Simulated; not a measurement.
A set of 12 reactions (group exchange), with CCSD(T)/CBS values in kJ/mol:

| reaction | ΔE |
| --- | --- |
| `C=C[SiH](C)S` + `Oc1ccccc1` → `C=C[SiH2]S` + `Cc1ccc(O)cc1` | 41.1 |
| `B[O][GeH3]` + `C=C1O[SiH2]1` → `B/C=C1\O[SiH2]1` + `[OH][GeH3]` | 106.1 |
| `CBB(C)[SiH3]` + `C=C[SiH](O)O` → `O[SiH](O)/C=C/[SiH3]` + `CBBC` | -0.7 |
| `C[SiH2]OCO` + `OCB(F)S` → `C[SiH2]B(F)S` + `OCOCO` | 150.3 |
| `[SiH3]C1([SiH3])[SiH2]S1` + `F[SiH]([SiH3])Cl` → `F[Si]([SiH3])([SiH3])Cl` + `[SiH3]C1[SiH2]S1` | 22.3 |
| `C[Si](F)(F)[GeH3]` + `F/C=C/Br` → `C/C(Br)=C\F` + `F[SiH](F)[GeH3]` | 36.7 |
| `[SiH3][GeH2][SiH3]` + `CC` → `C[CH2][GeH2][SiH3]` + SiH₄ | 40.6 |
| `F[SiH2][AlH][Cl]` + `ClCI` → `Cl[CH2][AlH][Cl]` + `F[SiH2]I` | -160.7 |
| `F[Si](F)(Cl)[NH][GeH2][Cl]` + `C=O` → `O=[CH][GeH2][Cl]` + `N[Si](F)(F)Cl` | 46.3 |
| `[NH2][W]([NH2])(=[O])=[S]` + `Cc1ccccc1O` → `[NH2][W](=[O])([OH])=[S]` + `Cc1ccccc1N` | -38.5 |
| `FCOB[SiH3]` + CH₄ → `CB[SiH3]` + `OCF` | 129.8 |
| `CC[SiH](O)F` + SiH₄ → `O[SiH](F)C[SiH3]` + CH₄ | -62.3 |

Isolated molecules relaxed with PBE0-D4/def2-TZVP; ΔE leaves out vibrations. CBS: MP2 limit from def2 TZ/QZ plus the TZ coupled-cluster correction, frozen cores. This one scheme is used for every species. Double bonds are as drawn, so ΔE can hold a change between cis and trans. DFT in def2-TZVPP. B3LYP here is the variant with VWN-RPA as its local correlation; programs differ in this. Elements past krypton have def2 core potentials. For Br, Ge, I, W outer-core shells are correlated without core-valence functions, which leaves a few kJ/mol of doubt a bond. Scalar relativity is left out up to krypton. One conformer a species, not always the lowest. Close contacts that the SMILES don't draw, and that count in the energies: Al···Cl 2.46 Å in `Cl[CH2][AlH][Cl]`.

(1) Give the mean, mean absolute and largest difference (level minus CCSD(T)/CBS, kJ/mol) for: PBE-D4, PBE0-D4, B3LYP-D4, B2PLYP, r2SCAN, PBE0, B3LYP, HF/def2-TZVPP, SCS-MP2/def2-TZVPP, CCSD(T)/def2-TZVPP, HF/def2-QZVPP, SCS-MP2/def2-QZVPP, HF/CBS(def2), CCSD/CBS(def2). (Estimate.)

The largest T1 diagnostic in the set is 0.022, for `[NH2][W](=[O])([OH])=[S]` (customary mark 0.02).

CCSD(T)/CBS is a level of theory with its own doubt, and the functionals carry their triple-zeta basis error, so these figures describe this set and don't rank the functionals.

Results:

(1) The program gave:
| level | mean | mean absolute | largest |
| --- | --- | --- | --- |
| PBE-D4 | -3.1 | 9.5 | -19.9 |
| PBE0-D4 | -2.2 | 6.2 | -13.0 |
| B3LYP-D4 | -0.2 | 3.3 | -7.8 |
| B2PLYP | -0.7 | 2.5 | -7.3 |
| r2SCAN | -2.6 | 5.8 | -13.5 |
| PBE0 | -2.8 | 7.3 | -16.6 |
| B3LYP | -1.4 | 5.0 | -17.1 |
| HF/def2-TZVPP | 0.8 | 5.1 | 14.7 |
| SCS-MP2/def2-TZVPP | 0.2 | 4.2 | 7.9 |
| CCSD(T)/def2-TZVPP | 0.3 | 1.8 | -3.7 |
| HF/def2-QZVPP | 1.0 | 5.3 | 16.6 |
| SCS-MP2/def2-QZVPP | 0.1 | 4.1 | 8.2 |
| HF/CBS(def2) | 1.0 | 5.4 | 16.9 |
| CCSD/CBS(def2) | 0.4 | 1.3 | 4.4 |

Wall times of runs on species here (4 to 17 atoms): PBE-D4/def2-TZVPP single point (46 runs), 0.3 to 63 s each on 2 to 4 threads, plus one NVIDIA H100 GPU for 7 of the runs; B3LYP-D4/def2-TZVPP single point (46 runs), 0.4 to 23 s each on 2 to 4 threads, plus one NVIDIA H100 GPU for 7 of the runs; PBE0-D4/def2-TZVP relaxation (46 runs), 0.85 s to 3 min each on 2 to 4 threads, plus one NVIDIA H100 GPU for 8 of the runs; PBE0-D4/def2-TZVP vibrational analysis (35 runs), 1.7 s to 6.3 min each on 2 to 4 threads, plus one NVIDIA H100 GPU for 3 of the runs. They ran on various AMD EPYC, Arm Neoverse and Intel Xeon processors (where recorded). Some hosts and some GPUs were shared, so the times are rough. The program was a development build.
